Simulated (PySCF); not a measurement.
Job file and geometry (Å, from GFN2-xTB) of an NMR shielding run on `InChI=1S/C4H5BrGeO/c5-4-1-2-7-6-3-4/h1-3H,6H2`, PySCF, GIAO PBE0/pcSseg-1 NMR shielding, non-relativistic, gas phase; density fitting, a coarse starting grid and PySCF grid level 2 are the driver's defaults:

```
$ OMP_NUM_THREADS=1 python probes_run.py task.json out

{"job": {"kind": "nmr", "xc": "PBE0", "basis": "pcSseg-1"}, "charge": 0, "multiplicity": 1}
Br     3.200816    -0.359453    -0.176594
C      1.286547    -0.157239    -0.075355
C      0.520882    -1.245220    -0.244479
Ge    -1.403881    -1.047243    -0.142287
O     -1.504025     0.724064     0.181019
C     -0.448635     1.523026     0.287782
C      0.845323     1.182609     0.180588
H      0.976538    -2.204710    -0.432672
H     -2.126456    -1.680465     1.024439
H     -2.212548    -1.239991    -1.404728
H     -0.726826     2.554217     0.483854
H      1.593463     1.949719     0.292404
```

Q: What does the program print?

A: 
```
coarse grid: 53008 points
cycle   1  E = -4880.3194641449  dE = -7.382e-01  |g| = 1.266e+00  |ddm| = 3.734e+00
cycle   2  E = -4880.1677187063  dE =  1.517e-01  |g| = 1.430e+00  |ddm| = 1.491e+00
cycle   3  E = -4880.4208536481  dE = -2.531e-01  |g| = 3.998e-01  |ddm| = 1.181e+00
cycle   4  E = -4880.4472535599  dE = -2.640e-02  |g| = 1.359e-01  |ddm| = 3.745e-01
cycle   5  E = -4880.4504476487  dE = -3.194e-03  |g| = 3.573e-02  |ddm| = 1.322e-01
cycle   6  E = -4880.4507542492  dE = -3.066e-04  |g| = 1.268e-02  |ddm| = 4.332e-02
cycle   7  E = -4880.4507898321  dE = -3.558e-05  |g| = 1.693e-03  |ddm| = 1.165e-02
cycle   8  E = -4880.4507900559  dE = -2.238e-07  |g| = 5.625e-04  |ddm| = 1.567e-03
final grid: 109016 points
cycle   9  E = -4880.4507914788  dE =  1.032e-07  |g| = 9.127e-04  |ddm| = 1.936e-03
cycle  10  E = -4880.4507910696  dE =  4.093e-07  |g| = 1.556e-03  |ddm| = 2.280e-03
cycle  11  E = -4880.4507916738  dE = -6.042e-07  |g| = 1.478e-04  |ddm| = 1.480e-03
cycle  12  E = -4880.4507916784  dE = -4.613e-09  |g| = 1.082e-05  |ddm| = 1.175e-04
cycle  13  E = -4880.4507916784  dE = -2.365e-11  |g| = 4.633e-06  |ddm| = 1.539e-05
converged SCF energy = -4880.4507916784

GIAO shielding tensors (ppm)
atom      isotropic    diamagn.    paramagn.     s11        s22        s33       span
  0 Br    1753.470    3121.628   -1368.158   1101.276   1283.488   2875.647   1774.371
  1 C       29.697     252.007    -222.310    -78.860     57.447    110.503    189.363
  2 C       77.556     257.762    -180.206    -15.414    104.828    143.254    158.668
  3 Ge    1346.373    2754.265   -1407.892   1250.633   1314.571   1473.916    223.283
  4 O      206.569     402.184    -195.615     67.891    166.640    385.176    317.285
  5 C       26.322     247.612    -221.290    -71.475     45.170    105.271    176.746
  6 C       78.444     255.089    -176.645    -16.816    115.556    136.592    153.408
  7 H       26.097      30.614      -4.516     22.024     25.504     30.765      8.741
  8 H       25.727      27.641      -1.914     19.699     20.626     36.856     17.157
  9 H       25.725      27.635      -1.910     19.689     20.631     36.855     17.166
 10 H       24.702      28.336      -3.634     20.820     26.396     26.889      6.069
 11 H       26.536      30.772      -4.236     22.899     25.516     31.193      8.294
```

Relativistic effects, spin–orbit coupling among them, are left out; they matter for Br, Ge and for the light atoms bonded to it.

Size and cost of the density-fitted run: 192 basis functions, 74 s wall time on 1 thread of an Arm Neoverse N1, shared host; peak memory 0.9 GiB.
